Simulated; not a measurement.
Q: Charge is removed step by step from the 5d down level of the mercury ion Hg2+, starting from [Xe] 4f14 5d(up 5, down 5). All-electron calculation, scalar-relativistic Kohn-Sham, PBE, spin-polarised, spherical densities, finite nucleus; Fermi nuclear charge, rms radius 5.4648 fm. Program: a radial shooting solver on a logarithmic mesh with Libxc functionals. At the starting occupation the eigenvalue is -28.783 eV. Estimate the energy to remove one whole electron from this level, the eigenvalue at the end, and how far E(n) bends from a straight line.

A: Delta-SCF 35.347 eV; final eigenvalue -42.104 eV; the deviation from the straight line is -1.665 eV at 0.5 electron removed, the largest on the grid computed. Slater's transition state (half an electron removed) gives 35.311 eV. Integrating minus the eigenvalue over the occupation (Janak's theorem) gives 35.355 eV. In this scalar-relativistic scheme the density is built from large components alone, so the theorem holds only approximately. The mean slope of the eigenvalue, de/dn, is 13.3 eV per electron. Ionisation energy of Hg2+ in the NIST Atomic Spectra Database: 34.49 eV (measured).

Cost: 5 timed runs behind this took 0.35 to 0.36 s of wall time each (median 0.35 s), on one thread (processor not recorded).
